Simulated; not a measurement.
Ionisation ladder of praseodymium, from Pr XXIII to Pr XLIV. Each ion is in the ground configuration listed by NIST, and IE = E(next ion) - E(this ion). All-electron calculation, Dirac Kohn-Sham, PBE, spin-unpolarised, spherical densities, finite nucleus; open shells fill j = l - 1/2 first; Fermi nuclear charge, rms radius 4.8919 fm. Program: a radial shooting solver on a logarithmic mesh with Libxc functionals.

species,configuration,E (hartree),"IE, Delta-SCF (eV)",-e(HOMO) (eV),HOMO,<r> HOMO (bohr),"IE, NIST (eV)",kind,error (eV)
Pr XXIII,[Kr] 4d1,-9034.7127,664.87,646.20,4d3/2,0.608,663,theory,+1.9
Pr XXIV,[Kr],-9010.2792,804.84,785.82,4p3/2,0.596,803,theory,+1.8
Pr XXV,[Ar] 3d10 4s2 4p5,-8980.7018,843.12,823.92,4p3/2,0.591,840,theory,+3.1
Pr XXVI,[Ar] 3d10 4s2 4p4,-8949.7175,881.74,862.38,4p3/2,0.586,880,theory,+1.7
Pr XXVII,[Ar] 3d10 4s2 4p3,-8917.3143,920.64,901.14,4p3/2,0.581,920,theory,+0.6
Pr XXVIII,[Ar] 3d10 4s2 4p2,-8883.4814,989.51,969.27,4p1/2,0.559,985,theory,+4.5
Pr XXIX,[Ar] 3d10 4s2 4p1,-8847.1175,1030.1,1009.8,4p1/2,0.555,1028,theory,+2.1
Pr XXX,[Ar] 3d10 4s2,-8809.2605,1133.1,1112.6,4s1/2,0.549,1124,theory,+9.1
Pr XXXI,[Ar] 3d10 4s1,-8767.6209,1174.5,1153.7,4s1/2,0.545,1170,semi-emp.,+4.6
Pr XXXII,[Ar] 3d10,-8724.4581,2019.6,1973.5,3d5/2,0.241,2019,theory,+0.6
Pr XXXIII,[Ar] 3d9,-8650.2389,2112.9,2066.0,3d5/2,0.238,2108,theory,+4.9
Pr XXXIV,[Ar] 3d8,-8572.5911,2207.7,2160.1,3d5/2,0.236,2202,theory,+5.7
Pr XXXV,[Ar] 3d7,-8491.4593,2304.0,2255.6,3d5/2,0.233,2304,theory,0.0
Pr XXXVI,[Ar] 3d6,-8406.7888,2401.8,2352.6,3d5/2,0.231,2400,theory,+1.8
Pr XXXVII,[Ar] 3d5,-8318.5255,2501.0,2451.1,3d5/2,0.229,2501,theory,0.0
Pr XXXVIII,[Ar] 3d4,-8226.6165,2627.9,2576.7,3d3/2,0.223,2628,theory,-0.1
Pr XXXIX,[Ar] 3d3,-8130.0422,2731.2,2679.3,3d3/2,0.221,2729,theory,+2.2
Pr XL,[Ar] 3d2,-8029.6707,2836.0,2783.4,3d3/2,0.219,2838,theory,-2.0
Pr XLI,[Ar] 3d1,-7925.4510,2942.0,2888.8,3d3/2,0.217,2941,theory,+1.0
Pr XLII,[Ar],-7817.3335,3233.6,3187.0,3p3/2,0.247,3227,theory,+6.6
Pr XLIII,[Ne] 3s2 3p5,-7698.5009,3327.2,3280.3,3p3/2,0.246,3319,theory,+8.2
Pr XLIV,[Ne] 3s2 3p4,-7576.2293,3421.3,3374.2,3p3/2,0.244,3419,theory,+2.3

Reference values: NIST Atomic Spectra Database (exp. = measured, semi-emp. = semi-empirical, theory = theoretical value adopted there). The ionisation energy per charge of the ion left behind rises most, in proportion, at Pr XXXII ([Ar] 3d10), from 37.888 to 63.113 eV. Spin polarisation and multiplet splitting are left out, so open shells lie too high by an amount that depends on their filling.

Beside tabulated values, note that spin-unpolarised runs miss the spin-polarisation part of the exchange energy of open shells.

Time and hardware: 23 timed runs behind this took 0.06 to 0.11 s of wall time each (median 0.08 s), on one thread (processor not recorded).
